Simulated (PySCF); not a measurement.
A geometry optimisation on cis-RuCl2(CO)4, `[O+]#[C-]->[Ru]([Cl])([Cl])(<-[C-]#[O+])(<-[C-]#[O+])<-[C-]#[O+]`.

Computed with PBE0-D3(BJ)/def2-SVP geometry optimisation, gas phase, def2 core potentials past Kr (PySCF 2.14.0). Start geometry: GFN2-xTB. The input is one job of a driver script: a line of settings, then coordinates in Å.

Input:
```
{"job": {"xc": "PBE0", "basis": "def2-SVP", "d3": "d3bj", "grid": 1, "maxiter": 30, "shake": 0.03, "kind": "geom"}, "charge": 0, "multiplicity": 1}
Ru     0.046660    -0.077620    -0.001650
Cl     0.029910     0.001920     2.356230
C      0.106250    -0.010430    -1.924300
O      0.498720     0.000750    -3.016370
Cl     2.354970    -0.027300    -0.052290
C     -1.904620     0.019900     0.212520
O     -2.964730     0.003550     0.483140
C      0.342500     1.877280     0.271340
O      0.674360     2.866750     0.720940
C      0.276490    -1.872110     0.308750
O      0.637550    -2.868190     0.672570
```

Output:
```
step   0  E = -1467.34010113  max force = 0.113923
step   1  E = -1467.36022033  max force = 0.034249
step   2  E = -1467.36282714  max force = 0.013182
step   3  E = -1467.36525251  max force = 0.026807
step   4  E = -1467.36570981  max force = 0.008913
step   5  E = -1467.36661147  max force = 0.003876
step   6  E = -1467.36670561  max force = 0.002027
step   7  E = -1467.36675577  max force = 0.001170
step   8  E = -1467.36676269  max force = 0.000462
step   9  E = -1467.36676262  max force = 0.000216
optimisation converged
```

Energies in Eh; «max force» is the largest Cartesian gradient component in Eh/bohr.

Problem. Give the first gradient maximum in eV/Å.

Solution. With 1 Eh/bohr = 51.422 eV/Å, 5.858 eV/Å.

Problem. How much energy does the optimisation release, in kcal/mol?

Solution. E(step 0) − E(last step) = 0.026661 Eh, which is 16.7 kcal/mol.

Summary of the converged run: final energy -1467.36676 Eh after 9 steps; dipole 4.96 D.

Problem. How long does this job take on an Arm Neoverse V2 with one thread (shared host)? And the peak memory of the process?

Solution. About 3.7 min, with 0.82 GiB resident at the peak, the Python interpreter and its libraries included.
Labels such as C1 count atoms from 1, the log's own numbers from 0.
